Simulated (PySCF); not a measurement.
PySCF input file for C3H4F2Si, SMILES FC([SiH3])(F)C#C, ωB97X/def2-TZVP. Geometry: PBE-D3(BJ)/def2-SVP. This is a generated structure with no PubChem entry under its InChIKey; it may be hypothetical.

```python
import numpy as np
from pyscf import gto, scf, dft, lo
from pyscf.data import radii
from pyscf.prop.polarizability import rks as pol

mol = gto.M(
    atom='''
    C     0.94104875   -2.39584524   -0.00000000
    C     0.28483148   -1.36482045   -0.00000000
    C    -0.39126574   -0.06795474    0.00000000
    F    -1.20681604    0.04249093   -1.11305691
    F    -1.20681602    0.04249093    1.11305691
    Si    0.84376800    1.43740508   -0.00000000
    H     1.50350684   -3.31994415   -0.00000001
    H     1.69191810    1.35804061   -1.23446396
    H     0.01490653    2.68707764    0.00000000
    H     1.69191811    1.35804061    1.23446393
    ''',
    basis='def2-TZVP',
    charge=0,
    spin=0,
    symmetry=True,
    max_memory=1600,
    verbose=4,
)
mf = dft.RKS(mol, xc='wb97x').density_fit(auxbasis='def2-universal-jkfit')
mf.grids.level = 3
mf.conv_tol = 1e-10
mf.max_cycle = 100
mf.kernel()
mf.analyze()

# [left out here: the lines that compute and print the populations, bond orders, multipoles, ESP charges and polarizability]
```

Program output:

```
[...]
MO #171 (A" #63), energy= 4.04744654944031 occ= 0
MO #172 (A' #109), energy= 4.08650910787246 occ= 0
MO #173 (A' #110), energy= 4.13946144368494 occ= 0
MO #174 (A" #64), energy= 4.26085524245344 occ= 0
MO #175 (A' #111), energy= 4.36744612567718 occ= 0
MO #176 (A" #65), energy= 4.37689109076517 occ= 0
MO #177 (A' #112), energy= 4.85949468580239 occ= 0
MO #178 (A' #113), energy= 4.98978293981385 occ= 0
MO #179 (A" #66), energy= 5.00387243854287 occ= 0
MO #180 (A' #114), energy= 5.06324868138643 occ= 0
MO #181 (A' #115), energy= 5.2837589781583 occ= 0
MO #182 (A" #67), energy= 5.46444116993145 occ= 0
MO #183 (A' #116), energy= 5.52843185455786 occ= 0
MO #184 (A" #68), energy= 6.2585206149846 occ= 0
MO #185 (A' #117), energy= 6.28085891425572 occ= 0
MO #186 (A' #118), energy= 6.51152999387811 occ= 0
MO #187 (A" #69), energy= 6.95930334348931 occ= 0
MO #188 (A' #119), energy= 6.96325313494416 occ= 0
MO #189 (A" #70), energy= 6.96748214220731 occ= 0
MO #190 (A" #71), energy= 6.97667506103459 occ= 0
MO #191 (A' #120), energy= 6.98573798581276 occ= 0
MO #192 (A" #72), energy= 6.98935831408035 occ= 0
MO #193 (A' #121), energy= 7.0529052511437 occ= 0
MO #194 (A' #122), energy= 7.11451094404648 occ= 0
MO #195 (A' #123), energy= 7.16161292414202 occ= 0
MO #196 (A' #124), energy= 7.29095095197244 occ= 0
MO #197 (A" #73), energy= 7.30160633043276 occ= 0
MO #198 (A" #74), energy= 7.38353318228166 occ= 0
MO #199 (A' #125), energy= 7.42018978247965 occ= 0
MO #200 (A" #75), energy= 7.54694217639389 occ= 0
MO #201 (A" #76), energy= 8.37513467250691 occ= 0
MO #202 (A" #77), energy= 8.44360582398318 occ= 0
MO #203 (A' #126), energy= 8.48894548256951 occ= 0
MO #204 (A' #127), energy= 8.55805996199503 occ= 0
MO #205 (A" #78), energy= 8.77428119619186 occ= 0
MO #206 (A' #128), energy= 8.85652413740333 occ= 0
MO #207 (A" #79), energy= 8.943512792596 occ= 0
MO #208 (A' #129), energy= 9.02415168875503 occ= 0
MO #209 (A' #130), energy= 9.06757858281602 occ= 0
MO #210 (A" #80), energy= 9.11708638887443 occ= 0
MO #211 (A' #131), energy= 11.0695666156644 occ= 0
MO #212 (A' #132), energy= 22.4693995256261 occ= 0
MO #213 (A' #133), energy= 22.511151591492 occ= 0
MO #214 (A' #134), energy= 23.4733969614971 occ= 0
MO #215 (A' #135), energy= 57.2236021683235 occ= 0
MO #216 (A" #81), energy= 57.2549728758777 occ= 0
 ** Mulliken pop on meta-lowdin orthogonal AOs  **
 ** Mulliken pop  **
pop of  0 C 1s            1.99991
pop of  0 C 2s            1.01439
pop of  0 C 3s            0.00536
pop of  0 C 4s            0.00073
pop of  0 C 5s            0.00017
pop of  0 C 2px           1.04414
pop of  0 C 2py           1.10714
pop of  0 C 2pz           0.96054
pop of  0 C 3px           0.00189
pop of  0 C 3py           0.00399
pop of  0 C 3pz           0.00013
pop of  0 C 4px           0.00099
pop of  0 C 4py           0.00164
pop of  0 C 4pz           0.00036
pop of  0 C 3dxy          0.00209
pop of  0 C 3dyz          0.00045
pop of  0 C 3dz^2         0.00082
pop of  0 C 3dxz          0.00013
pop of  0 C 3dx2-y2       0.00088
pop of  0 C 4dxy          0.00010
pop of  0 C 4dyz          0.00014
pop of  0 C 4dz^2         0.00002
pop of  0 C 4dxz          0.00008
pop of  0 C 4dx2-y2       0.00022
pop of  0 C 4f-3          0.00033
pop of  0 C 4f-2          0.00017
pop of  0 C 4f-1          0.00085
pop of  0 C 4f+0          0.00013
pop of  0 C 4f+1          0.00034
pop of  0 C 4f+2          0.00006
pop of  0 C 4f+3          0.00193
pop of  1 C 1s            1.99990
pop of  1 C 2s            0.95951
pop of  1 C 3s            0.00564
pop of  1 C 4s            0.00068
pop of  1 C 5s            0.00022
pop of  1 C 2px           1.01784
pop of  1 C 2py           1.04798
pop of  1 C 2pz           1.01424
pop of  1 C 3px           0.00433
pop of  1 C 3py           0.00378
pop of  1 C 3pz           0.00216
pop of  1 C 4px           0.00088
pop of  1 C 4py           0.00086
pop of  1 C 4pz           0.00019
pop of  1 C 3dxy          0.00179
pop of  1 C 3dyz          0.00038
pop of  1 C 3dz^2         0.00113
pop of  1 C 3dxz          0.00068
pop of  1 C 3dx2-y2       0.00110
pop of  1 C 4dxy          0.00023
pop of  1 C 4dyz          0.00042
pop of  1 C 4dz^2         0.00009
pop of  1 C 4dxz          0.00014
pop of  1 C 4dx2-y2       0.00039
pop of  1 C 4f-3          0.00058
pop of  1 C 4f-2          0.00034
pop of  1 C 4f-1          0.00093
pop of  1 C 4f+0          0.00029
pop of  1 C 4f+1          0.00032
pop of  1 C 4f+2          0.00015
pop of  1 C 4f+3          0.00185
pop of  2 C 1s            1.99993
pop of  2 C 2s            0.97292
pop of  2 C 3s            0.00586
pop of  2 C 4s            0.00212
pop of  2 C 5s            0.00030
pop of  2 C 2px           0.85627
pop of  2 C 2py           1.12263
pop of  2 C 2pz           0.63405
pop of  2 C 3px           0.00709
pop of  2 C 3py           0.00481
pop of  2 C 3pz           0.00866
pop of  2 C 4px           0.00168
pop of  2 C 4py           0.00219
pop of  2 C 4pz           0.00049
pop of  2 C 3dxy          0.00614
pop of  2 C 3dyz          0.00381
pop of  2 C 3dz^2         0.00700
pop of  2 C 3dxz          0.00302
pop of  2 C 3dx2-y2       0.00193
pop of  2 C 4dxy          0.00046
pop of  2 C 4dyz          0.00019
pop of  2 C 4dz^2         0.00032
pop of  2 C 4dxz          0.00063
pop of  2 C 4dx2-y2       0.00039
pop of  2 C 4f-3          0.00014
pop of  2 C 4f-2          0.00029
pop of  2 C 4f-1          0.00015
pop of  2 C 4f+0          0.00042
pop of  2 C 4f+1          0.00089
pop of  2 C 4f+2          0.00012
pop of  2 C 4f+3          0.00064
pop of  3 F 1s            1.99997
pop of  3 F 2s            1.85016
pop of  3 F 3s            0.00439
pop of  3 F 4s            0.00053
pop of  3 F 5s            0.00003
pop of  3 F 2px           1.78814
pop of  3 F 2py           1.96101
pop of  3 F 2pz           1.67488
pop of  3 F 3px           0.00207
pop of  3 F 3py           0.00385
pop of  3 F 3pz           0.00212
pop of  3 F 4px           0.00020
pop of  3 F 4py           0.00019
pop of  3 F 4pz           0.00029
pop of  3 F 3dxy          0.00053
pop of  3 F 3dyz          0.00082
pop of  3 F 3dz^2         0.00179
pop of  3 F 3dxz          0.00293
pop of  3 F 3dx2-y2       0.00070
pop of  3 F 4dxy          0.00006
pop of  3 F 4dyz          0.00010
pop of  3 F 4dz^2         0.00020
pop of  3 F 4dxz          0.00033
pop of  3 F 4dx2-y2       0.00008
pop of  3 F 4f-3          0.00001
pop of  3 F 4f-2          0.00004
pop of  3 F 4f-1          0.00002
pop of  3 F 4f+0          0.00005
pop of  3 F 4f+1          0.00013
pop of  3 F 4f+2          0.00007
pop of  3 F 4f+3          0.00001
pop of  4 F 1s            1.99997
pop of  4 F 2s            1.85016
pop of  4 F 3s            0.00439
pop of  4 F 4s            0.00053
pop of  4 F 5s            0.00003
pop of  4 F 2px           1.78814
pop of  4 F 2py           1.96101
pop of  4 F 2pz           1.67488
pop of  4 F 3px           0.00207
pop of  4 F 3py           0.00385
pop of  4 F 3pz           0.00212
pop of  4 F 4px           0.00020
pop of  4 F 4py           0.00019
pop of  4 F 4pz           0.00029
pop of  4 F 3dxy          0.00053
pop of  4 F 3dyz          0.00082
pop of  4 F 3dz^2         0.00179
pop of  4 F 3dxz          0.00293
pop of  4 F 3dx2-y2       0.00070
pop of  4 F 4dxy          0.00006
pop of  4 F 4dyz          0.00010
pop of  4 F 4dz^2         0.00020
pop of  4 F 4dxz          0.00033
pop of  4 F 4dx2-y2       0.00008
pop of  4 F 4f-3          0.00001
pop of  4 F 4f-2          0.00004
pop of  4 F 4f-1          0.00002
pop of  4 F 4f+0          0.00005
pop of  4 F 4f+1          0.00013
pop of  4 F 4f+2          0.00007
pop of  4 F 4f+3          0.00001
pop of  5 Si 1s           1.99999
pop of  5 Si 2s           1.99969
pop of  5 Si 3s           1.07875
pop of  5 Si 4s           0.00381
pop of  5 Si 5s           0.00019
pop of  5 Si 2px          1.99986
pop of  5 Si 2py          1.99985
pop of  5 Si 2pz          1.99986
pop of  5 Si 3px          0.76294
pop of  5 Si 3py          0.72109
pop of  5 Si 3pz          0.83872
pop of  5 Si 4px          0.01209
pop of  5 Si 4py          0.01003
pop of  5 Si 4pz          0.01153
pop of  5 Si 5px          0.00065
pop of  5 Si 5py          0.00073
pop of  5 Si 5pz          0.00037
pop of  5 Si 6px          0.00004
pop of  5 Si 6py          0.00005
pop of  5 Si 6pz          0.00004
pop of  5 Si 3dxy         0.00989
pop of  5 Si 3dyz         0.00116
pop of  5 Si 3dz^2        0.00856
pop of  5 Si 3dxz         0.01027
pop of  5 Si 3dx2-y2      0.00240
pop of  5 Si 4dxy         0.00201
pop of  5 Si 4dyz         0.00035
pop of  5 Si 4dz^2        0.00149
pop of  5 Si 4dxz         0.00246
pop of  5 Si 4dx2-y2      0.00143
pop of  5 Si 4f-3         0.00020
pop of  5 Si 4f-2         0.00019
pop of  5 Si 4f-1         0.00010
pop of  5 Si 4f+0         0.00011
pop of  5 Si 4f+1         0.00150
pop of  5 Si 4f+2         0.00019
pop of  5 Si 4f+3         0.00083
pop of  6 H 1s            0.80379
pop of  6 H 2s            0.00770
pop of  6 H 3s            0.00393
pop of  6 H 2px           0.00037
pop of  6 H 2py           0.00088
pop of  6 H 2pz           0.00006
pop of  7 H 1s            1.07422
pop of  7 H 2s            0.00311
pop of  7 H 3s            0.00055
pop of  7 H 2px           0.00140
pop of  7 H 2py           0.00006
pop of  7 H 2pz           0.00303
pop of  8 H 1s            1.07076
pop of  8 H 2s            0.00350
pop of  8 H 3s            0.00046
pop of  8 H 2px           0.00143
pop of  8 H 2py           0.00291
pop of  8 H 2pz           0.00006
pop of  9 H 1s            1.07422
pop of  9 H 2s            0.00311
pop of  9 H 3s            0.00055
pop of  9 H 2px           0.00140
pop of  9 H 2py           0.00006
pop of  9 H 2pz           0.00303
 [note: PySCF takes these on meta-Lowdin orbitals]
 ** Mulliken atomic charges  **
charge of    0C =     -0.15014
charge of    1C =     -0.06900
charge of    2C =      0.35449
charge of    3F =     -0.29568
charge of    4F =     -0.29568
charge of    5Si =      0.51659
charge of    6H =      0.18328
charge of    7H =     -0.08237
charge of    8H =     -0.07911
charge of    9H =     -0.08237
Dipole moment(X, Y, Z, Debye):  2.35874, -0.32527, -0.00000
Mulliken charges [-0.0065 -0.2459  0.2276 -0.1888 -0.1888  0.2099  0.2261 -0.0119 -0.0097
 -0.0119] spin [0. 0. 0. 0. 0. 0. 0. 0. 0. 0.]
lowdin charges [-0.0465 -0.0984 -0.5642  0.1455  0.1455  0.3571  0.1395 -0.0263 -0.026
 -0.0263] spin [0. 0. 0. 0. 0. 0. 0. 0. 0. 0.]
meta_lowdin charges [-0.1501 -0.069   0.3545 -0.2957 -0.2957  0.5166  0.1833 -0.0824 -0.0791
 -0.0824] spin [0. 0. 0. 0. 0. 0. 0. 0. 0. 0.]
IAO charges [-0.1784 -0.0646  0.3201 -0.3037 -0.3037  0.6617  0.2124 -0.1164 -0.1109
 -0.1164] spin [0. 0. 0. 0. 0. 0. 0. 0. 0. 0.]
bond order C1-C2: Mayer 2.826, Wiberg (Lowdin) 2.934
bond order C1-C3: Mayer -0.017, Wiberg (Lowdin) 0.274
bond order C2-C3: Mayer 1.031, Wiberg (Lowdin) 1.244
bond order C2-F4: Mayer -0.018, Wiberg (Lowdin) 0.122
bond order C3-F4: Mayer 1.081, Wiberg (Lowdin) 1.636
bond order C2-F5: Mayer -0.018, Wiberg (Lowdin) 0.122
bond order C3-F5: Mayer 1.081, Wiberg (Lowdin) 1.636
bond order C2-Si6: Mayer -0.012, Wiberg (Lowdin) 0.156
bond order C3-Si6: Mayer 0.939, Wiberg (Lowdin) 0.977
bond order F4-Si6: Mayer 0.022, Wiberg (Lowdin) 0.109
bond order F5-Si6: Mayer 0.022, Wiberg (Lowdin) 0.109
bond order C1-H7: Mayer 0.912, Wiberg (Lowdin) 0.914
bond order C2-H7: Mayer 0.041, Wiberg (Lowdin) 0.120
bond order Si6-H8: Mayer 0.956, Wiberg (Lowdin) 0.953
bond order Si6-H9: Mayer 0.960, Wiberg (Lowdin) 0.952
bond order Si6-H10: Mayer 0.956, Wiberg (Lowdin) 0.953
dipole / D [ 2.3587 -0.3253 -0.    ] traceless quadrupole (Buckingham) / D A [[-2.9216 -3.9784 -0.    ]
 [-3.9784  9.0997 -0.    ]
 [-0.     -0.     -6.1781]]
ESP charges [-4.298e-01  7.170e-02  2.538e-01 -1.666e-01 -1.666e-01  1.223e-01
  3.368e-01 -1.080e-02  1.000e-04 -1.080e-02]
Isotropic polarizability 61.1287246406
Polarizability anisotropy 23.8010036076
 [note: in bohr^3; PySCF takes this from the diagonal elements only. The xy element is -8.54 in this frame, so the rotation-invariant anisotropy is larger]
```

Self-consistency was reached.
